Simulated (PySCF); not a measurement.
Gas-phase reaction: 3 CF₃Br + CCl₄ = 3 BrF + 2 CF₃ + C₂Cl₄

Energies from PySCF, thermal terms from the rigid-rotor harmonic-oscillator model, ideal gas at 1 bar. † marks an energy on the PBE0/def2-TZVP geometry and frequencies; other levels use their own. MP2 freezes the core. 6-31G* has spherical d functions here. Open shells (unrestricted): CF₃ (multiplicity 2); the rest are closed-shell singlets. Br: all electrons, no relativistic terms. MP2 isn't extrapolated to the basis-set limit; its ΔH°(298 K) is 1001.8 kJ in def2-SVP and 968.1 kJ in def2-TZVPP. The harmonic model lacks anharmonicity and excited electronic states, which grow with temperature; levels with a mode under 35 cm⁻¹ are left out. Soft modes under 120 cm⁻¹ make the harmonic entropy rough for C₂Cl₄.

| level | ΔE electronic, kJ | ΔH°(298 K), kJ | ΔS°(298 K), J/K | ΔG°(1200 K), kJ |
|---|---|---|---|---|
| HF/6-31G* | 889 | 873 | 358 | 449 |
| HF/def2-TZVP† | 841 | 828 | 353 | 413 |
| M06-2X/def2-TZVP† | 956 | 944 | 353 | 528 |
| MP2/def2-SVP† | 1014 | 1002 | 353 | 586 |
| MP2/def2-TZVPP† | 981 | 968 | 353 | 553 |
| PBE/def2-TZVP† | 886 | 873 | 353 | 458 |
| PBE0/def2-SVP† | 1012 | 999 | 353 | 583 |
| r2SCAN/def2-TZVP† | 933 | 920 | 353 | 505 |
| ωB97X-V/def2-TZVP† | 947 | 935 | 353 | 519 |
ΔH° is lowest at HF/def2-TZVP† and highest at MP2/def2-SVP†. No reference value is set beside these.
